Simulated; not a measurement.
`[CH3][Al]([CH3])[OH]` + `[F][Ga]([SH])[SeH]` → `[CH3][Al]([OH])[SH]` + `[CH3][Ga]([F])[SeH]`  (redistribution)

Isolated molecules relaxed with PBE0-D4/def2-TZVP; ΔE leaves out vibrations. CCSD(T)/CBS is the MP2 limit (def2-TZVPP, def2-QZVPP) plus CCSD(T) − MP2 in def2-TZVPP, frozen cores. Functionals use def2-TZVPP. For Ga, Se outer-core shells are correlated without core-valence functions, which leaves a few kJ/mol of doubt a bond. Scalar relativity is left out up to krypton. Each species was taken in one conformer, which may not be the lowest.

`[CH3][Al]([CH3])[OH]`:

Cartesian coordinates in Å:
```
C -0.504 1.723 -0.450
Al -0.317 -0.195 -0.186
C 1.135 -1.024 0.824
O -1.513 -1.165 -0.918
H 0.417 2.165 -0.844
H -0.710 2.232 0.498
H -1.317 1.962 -1.139
H 1.972 -1.271 0.160
H 0.832 -1.956 1.311
H 1.530 -0.355 1.593
H -1.523 -2.118 -0.850
```

`[F][Ga]([SH])[SeH]`:

```xyz
6

F     1.148    1.021   -1.501
Ga    0.124    0.297   -0.277
S     0.742   -1.664    0.459
Se   -1.712    1.532    0.361
H     1.815   -1.674   -0.353
H    -2.117    0.488    1.312
```

`[CH3][Al]([OH])[SH]`:

```xyz
9

C    -0.389    0.723    1.122
Al   -0.052   -0.241   -0.524
O    -1.263   -0.331   -1.705
S     1.850   -1.243   -0.952
H    -0.299    0.066    1.991
H     0.330    1.536    1.260
H    -1.393    1.153    1.125
H    -1.172   -0.787   -2.540
H     2.387   -0.876    0.224
```

`[CH3][Ga]([F])[SeH]`:

Z-matrix (Å, degrees):
```
C
Ga 1 1.947
H 1 1.090 2 111.4
H 1 1.092 2 109.3 3 120.6
H 1 1.091 2 109.4 3 -121.2
F 2 1.762 1 118.2 3 172.3
Se 2 2.316 1 129.6 3 -7.8
H 7 1.469 2 90.6 1 -179.7
```

Question: Is it downhill or uphill in electronic energy at CCSD(T)/CBS, and by how much? (Estimate.)

Answer: The calculation gave: Downhill: ΔE = -0.36 eV.

Question: What do these levels give: revPBE-D4, PBE0-D4, BHLYP-D4, CAM-B3LYP-D4, PBE, r2SCAN, CAM-B3LYP, LC-ωPBE, MP2/def2-SVP, SCS-MP2/def2-TZVPP, MP2/def2-QZVPP, CCSD/CBS(def2)? (Estimate.)

Answer: The calculation gave: revPBE-D4 -0.31, PBE0-D4 -0.32, BHLYP-D4 -0.31, CAM-B3LYP-D4 -0.32, PBE -0.31, r2SCAN -0.33, CAM-B3LYP -0.33, LC-ωPBE -0.35, MP2/def2-SVP -0.29, SCS-MP2/def2-TZVPP -0.34, MP2/def2-QZVPP -0.37, CCSD/CBS(def2) -0.37 eV.

Question: What do rigid-rotor, harmonic-oscillator terms from PBE0-D4/def2-TZVP frequencies (298.15 K, 1 bar) make of the CCSD(T)/CBS value? (An estimate is asked.)

Answer: Computed: ΔZPE = +0.02 eV, ΔH = -0.35 eV, ΔS = -3 J/(mol·K), ΔG = -0.34 eV. Modes under 50 cm⁻¹ make the entropy rough.

Largest T1 diagnostic among the species: 0.012.

Leaving LDA and LC-ωPBE aside and taking each functional with its dispersion term where it has one, the values, not all of them listed here, spread over 0.05 eV, from PBE-QIDH to B97M-V. At CCSD(T), def2-SVP lies +0.09 eV from the extrapolated value and def2-TZVPP +0.02 eV.

Wall-clock times of runs on species here (6 to 11 atoms): revPBE-D4/def2-TZVPP single point (4 runs), 2.1 to 4.5 s each on 2 threads; BHLYP-D4/def2-TZVPP single point (4 runs), 4.4 to 9.6 s each on 2 threads; CAM-B3LYP-D4/def2-TZVPP single point (4 runs), 4.7 to 11 s each on 2 threads; B97M-V/def2-TZVPP single point (4 runs), 8.5 to 21 s each on 2 threads; MP2/def2-QZVPP single point (3 runs), 13 to 44 s each on 2 threads, plus one NVIDIA H100 GPU for one of the runs; PBE0-D4/def2-TZVP vibrational analysis (4 runs), 31 s to 4.7 min each on 2 threads, plus one NVIDIA H100 GPU for 2 of the runs. The processor was AMD EPYC 7R13 (where recorded). Some hosts and some GPUs were shared, so the times are rough. The program was a development build.
